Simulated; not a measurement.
Be, 4 electrons, occupied as [He] 2s1 5d1 (not the ground configuration).

Method: scalar-relativistic Kohn-Sham, SCAN, spin-unpolarised, spherical densities, finite nucleus; meta-GGA in the generalised Kohn-Sham scheme; Fermi nuclear charge, rms radius 2.519 fm; computed with a radial shooting solver on a logarithmic mesh with Libxc functionals.

Energy parts (hartree):
| part | energy |
|---|---|
| total | -14.32116 |
| kinetic | 14.27292 |
| electron-nucleus | -32.00929 |
| Hartree | 5.94760 |
| exchange-correlation | -2.53239 |

Orbitals (lengths in bohr, moments of r in powers of bohr):
orbital  occ.  eigenvalue (hartree)    <1/r>
1s          2              -4.37601    3.679
2s          1              -0.46024   0.6008
5d          1              -0.01313  0.04317

The highest occupied level is 5d at -0.357 eV. The electron density at the nucleus is 35.53 e/bohr^3 (large components only).

Run time: the run behind this took 0.53 s of wall time on one thread (processor not recorded).
